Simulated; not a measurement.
Results of a calculation; reference values are marked as such.
Fm+, 99 electrons, occupied as [Rn] 5f12 7s1.

Code: a radial shooting solver on a logarithmic mesh with Libxc functionals. Model: scalar-relativistic Kohn-Sham, exchange-only r2SCAN, spin-polarised, spherical densities, finite nucleus; open shells are filled with parallel spins first (spin-orbit coupling, left out, can overturn this in heavy ions); meta-GGA in the generalised Kohn-Sham scheme; Fermi nuclear charge, rms radius 5.89 fm (estimated from 0.836 A^(1/3) + 0.57 fm).

Energy parts (Ry):
| part | energy |
|---|---|
| total | -69380.4835 |
| kinetic | 84790.9804 |
| electron-nucleus | -178561.3543 |
| Hartree | 25477.6769 |
| exchange | -1087.7865 |

Orbitals (lengths in bohr, moments of r in powers of bohr; r(90%) holds 90 % of the orbital's charge):
| orbital | occ. | eigenvalue (Ry) | <1/r> | <r^4> | r(90%) |
|---|---|---|---|---|---|
| 1s up | 1 | -10489.61 | 143.7 | 1.240e-07 | 0.0225 |
| 1s down | 1 | -10489.61 | 143.7 | 1.240e-07 | 0.0225 |
| 2s up | 1 | -2030.258 | 33.97 | 0.00001624 | 0.0790 |
| 2s down | 1 | -2030.258 | 33.97 | 0.00001624 | 0.0790 |
| 2p up | 3 | -1631.828 | 26.92 | 0.00001626 | 0.0789 |
| 2p down | 3 | -1631.828 | 26.92 | 0.00001626 | 0.0789 |
| 3s up | 1 | -527.4388 | 12.42 | 0.0005701 | 0.191 |
| 3s down | 1 | -527.4080 | 12.42 | 0.0005700 | 0.191 |
| 3p up | 3 | -418.5998 | 10.46 | 0.0007311 | 0.204 |
| 3p down | 3 | -418.5668 | 10.46 | 0.0007310 | 0.204 |
| 3d up | 5 | -335.8208 | 9.591 | 0.0005734 | 0.193 |
| 3d down | 5 | -335.7954 | 9.591 | 0.0005733 | 0.193 |
| 4s up | 1 | -141.5953 | 5.436 | 0.01103 | 0.399 |
| 4s down | 1 | -141.5804 | 5.435 | 0.01103 | 0.399 |
| 4p up | 3 | -106.0592 | 4.674 | 0.01603 | 0.439 |
| 4p down | 3 | -106.0498 | 4.674 | 0.01603 | 0.439 |
| 4d up | 5 | -74.33912 | 4.212 | 0.01975 | 0.464 |
| 4d down | 5 | -74.32686 | 4.212 | 0.01974 | 0.464 |
| 4f up | 7 | -42.31323 | 3.868 | 0.02016 | 0.467 |
| 4f down | 7 | -42.28705 | 3.868 | 0.02013 | 0.467 |
| 5s up | 1 | -32.90766 | 2.496 | 0.1832 | 0.802 |
| 5s down | 1 | -32.82031 | 2.500 | 0.1824 | 0.801 |
| 5p up | 3 | -21.61403 | 2.125 | 0.3096 | 0.915 |
| 5p down | 3 | -21.49446 | 2.129 | 0.3083 | 0.914 |
| 5d up | 5 | -10.73535 | 1.789 | 0.5963 | 1.08 |
| 5d down | 5 | -10.59419 | 1.792 | 0.5960 | 1.08 |
| 6s up | 1 | -4.96829 | 1.058 | 4.546 | 1.79 |
| 6s down | 1 | -4.85993 | 1.051 | 4.637 | 1.80 |
| 6p up | 3 | -2.35038 | 0.8068 | 13.18 | 2.34 |
| 6p down | 3 | -2.27461 | 0.8035 | 12.87 | 2.33 |
| 5f up | 7 | -0.83613 | 1.217 | 5.781 | 1.80 |
| 5f down | 5 | -0.70319 | 1.208 | 6.110 | 1.82 |
| 7s up | 1 | -0.69580 | 0.3433 | 314.7 | 5.22 |
| 7s down | 0 | -0.53014 | 0.3444 | 359.1 | 5.38 |
| 6d up | 0 | -0.40693 | 0.4206 | 221.5 | 4.82 |
| 7p up | 0 | -0.34689 | 0.2707 | 741.1 | 6.43 |
| 6d down | 0 | -0.30626 | 0.4173 | 330.9 | 5.19 |

The highest occupied level is 7s up at -9.467 eV. Summed over all electrons, <r^2> = 67.82 bohr^2, which gives a Langevin (diamagnetic) susceptibility term of -53.7 x 10^-6 cm^3/mol. The density falls to 0.001 e/bohr^3 at r = 4.40 bohr. The electron density at the nucleus is 1.368e+07 e/bohr^3 (large components only). Spin moment in Bohr magnetons: 3.

Time and hardware: the run behind this needed 0.27 s of wall time on one thread (processor not recorded).
